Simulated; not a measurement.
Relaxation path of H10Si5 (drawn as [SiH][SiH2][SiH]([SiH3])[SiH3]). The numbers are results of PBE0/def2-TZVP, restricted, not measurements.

SMILES: [SiH][SiH2][SiH]([SiH3])[SiH3]
```xyz
15

Si     2.0205    -0.8459     1.7412
Si    -1.7294    -1.3919    -0.1928
Si    -0.7516     2.0677     0.3534
Si    -0.3277     0.2234    -0.8285
Si     1.7695    -0.4308    -0.4389
H      3.4023    -1.2771     1.9988
H     -1.4450    -2.6129    -0.9607
H     -1.5393    -1.6565     1.2410
H     -3.1135    -0.9604    -0.4366
H     -2.1367     2.4959     0.1090
H     -0.5695     1.7751     1.7827
H      0.1783     3.1311    -0.0540
H     -0.5041     0.4995    -2.2616
H      2.6964     0.6354    -0.8459
H      2.0497    -1.6527    -1.2071
```
Charge 0, spin multiplicity 1.

Energy above the end point at the optimiser's evaluations (trial steps that it rejected included):

```json
[
 {"evaluation": "1", "kcal/mol": "14.24"},
 {"evaluation": "2", "kcal/mol": "1.93"},
 {"evaluation": "3", "kcal/mol": "0.51"},
 {"evaluation": "4", "kcal/mol": "0.28"},
 {"evaluation": "5", "kcal/mol": "0.08"},
 {"evaluation": "6", "kcal/mol": "0.02"},
 {"evaluation": "7", "kcal/mol": "0.01"},
 {"evaluation": "8", "kcal/mol": "0.06"},
 {"evaluation": "9", "kcal/mol": "0.00"},
 {"evaluation": "10", "kcal/mol": "0.00"},
 {"evaluation": "11", "kcal/mol": "0.00"},
 {"evaluation": "12", "kcal/mol": "0.00"}
]
```

Distances along the way (Å):

```json
[
 {"evaluation": "1", "Si1–Si5": "2.23", "Si4–Si5": "2.23", "Si3–Si4": "2.23"},
 {"evaluation": "3", "Si1–Si5": "2.41", "Si4–Si5": "2.35", "Si3–Si4": "2.34"},
 {"evaluation": "5", "Si1–Si5": "2.40", "Si4–Si5": "2.34", "Si3–Si4": "2.34"},
 {"evaluation": "7", "Si1–Si5": "2.40", "Si4–Si5": "2.34", "Si3–Si4": "2.34"},
 {"evaluation": "9", "Si1–Si5": "2.40", "Si4–Si5": "2.34", "Si3–Si4": "2.34"},
 {"evaluation": "12", "Si1–Si5": "2.40", "Si4–Si5": "2.34", "Si3–Si4": "2.34"}
]
```

Outcome: the intended bonds are there; first-order saddle, 150i cm⁻¹ (Cs). The symmetry of the start probably held the run here. Following the imaginary mode down leads 10.7 kcal/mol lower, to a minimum (a new Si1–Si4 bond closes a three-membered ring; C1). Another start of this set ends 45.2 kcal/mol lower than that end ([SiH2]1[SiH2][SiH2][SiH2][SiH2]1; C1).
